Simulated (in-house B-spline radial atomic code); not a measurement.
Orbital energies and mean radii along the 69-electron series, configuration [Xe] 4f14 5d1. The effective charge is n√(-2ε), a non-relativistic measure. Computed with a B-spline radial code for spherical atoms: Dirac-Hartree-Fock, average of the configuration, finite nuclei.

For ions that NIST doesn't list, the configuration is carried over from the isoelectronic series.

```json
{"ion": "Bh38+", "Z": "107", "energy of 5p3/2 (Eh)": "-54.217", "mean radius of 5p3/2 (bohr)": "0.53548", "energy of 5p1/2 (Eh)": "-61.242", "mean radius of 5p1/2 (bohr)": "0.47667", "effective charge of 5p3/2": "52.066"}
{"ion": "Hs39+", "Z": "108", "energy of 5p3/2 (Eh)": "-56.499", "mean radius of 5p3/2 (bohr)": "0.52672", "energy of 5p1/2 (Eh)": "-63.995", "mean radius of 5p1/2 (bohr)": "0.46754", "effective charge of 5p3/2": "53.15"}
{"ion": "Mt40+", "Z": "109", "energy of 5p3/2 (Eh)": "-58.825", "mean radius of 5p3/2 (bohr)": "0.51823", "energy of 5p1/2 (Eh)": "-66.821", "mean radius of 5p1/2 (bohr)": "0.45866", "effective charge of 5p3/2": "54.233"}
{"ion": "Ds41+", "Z": "110", "energy of 5p3/2 (Eh)": "?", "mean radius of 5p3/2 (bohr)": "?", "energy of 5p1/2 (Eh)": "?", "mean radius of 5p1/2 (bohr)": "?", "effective charge of 5p3/2": "?"}
{"ion": "Rg42+", "Z": "111", "energy of 5p3/2 (Eh)": "?", "mean radius of 5p3/2 (bohr)": "?", "energy of 5p1/2 (Eh)": "?", "mean radius of 5p1/2 (bohr)": "?", "effective charge of 5p3/2": "?"}
{"ion": "Cn43+", "Z": "112", "energy of 5p3/2 (Eh)": "-66.074", "mean radius of 5p3/2 (bohr)": "0.49433", "energy of 5p1/2 (Eh)": "-75.749", "mean radius of 5p1/2 (bohr)": "0.43338", "effective charge of 5p3/2": "57.478"}
{"ion": "Fl45+", "Z": "114", "energy of 5p3/2 (Eh)": "-71.131", "mean radius of 5p3/2 (bohr)": "0.47956", "energy of 5p1/2 (Eh)": "-82.096", "mean radius of 5p1/2 (bohr)": "0.41754", "effective charge of 5p3/2": "59.637"}
{"ion": "Mc46+", "Z": "115", "energy of 5p3/2 (Eh)": "-73.727", "mean radius of 5p3/2 (bohr)": "0.47249", "energy of 5p1/2 (Eh)": "-85.395", "mean radius of 5p1/2 (bohr)": "0.4099", "effective charge of 5p3/2": "60.715"}
{"ion": "Lv47+", "Z": "116", "energy of 5p3/2 (Eh)": "-76.368", "mean radius of 5p3/2 (bohr)": "0.46563", "energy of 5p1/2 (Eh)": "-88.78", "mean radius of 5p1/2 (bohr)": "0.40242", "effective charge of 5p3/2": "61.793"}
{"ion": "Ts48+", "Z": "117", "energy of 5p3/2 (Eh)": "?", "mean radius of 5p3/2 (bohr)": "?", "energy of 5p1/2 (Eh)": "?", "mean radius of 5p1/2 (bohr)": "?", "effective charge of 5p3/2": "?"}
{"ion": "Og49+", "Z": "118", "energy of 5p3/2 (Eh)": "-81.787", "mean radius of 5p3/2 (bohr)": "0.45246", "energy of 5p1/2 (Eh)": "-95.823", "mean radius of 5p1/2 (bohr)": "0.38794", "effective charge of 5p3/2": "63.948"}
```

Problem. Fill in the row of Ds41+.

Solution. energy of 5p3/2 (Eh): -61.197; mean radius of 5p3/2 (bohr): 0.51002; energy of 5p1/2 (Eh): -69.721; mean radius of 5p1/2 (bohr): 0.45001; effective charge of 5p3/2: 55.316.

Problem. Fill in the row of Rg42+.

Solution. energy of 5p3/2 (Eh): -63.613; mean radius of 5p3/2 (bohr): 0.50205; energy of 5p1/2 (Eh): -72.696; mean radius of 5p1/2 (bohr): 0.44159; effective charge of 5p3/2: 56.397.

Problem. Fill in the row of Ts48+.

Solution. energy of 5p3/2 (Eh): -79.055; mean radius of 5p3/2 (bohr): 0.45895; energy of 5p1/2 (Eh): -92.255; mean radius of 5p1/2 (bohr): 0.39511; effective charge of 5p3/2: 62.871.

Problem. How does the screening of 5p3/2 change?

Solution. Z less the effective charge goes from 54.93 at Z = 107 to 54.05 at Z = 118.

Time and hardware: 11 timed runs behind this needed 0.74 to 1.8 s of wall time each (median 0.99 s), on one thread (processor not recorded).
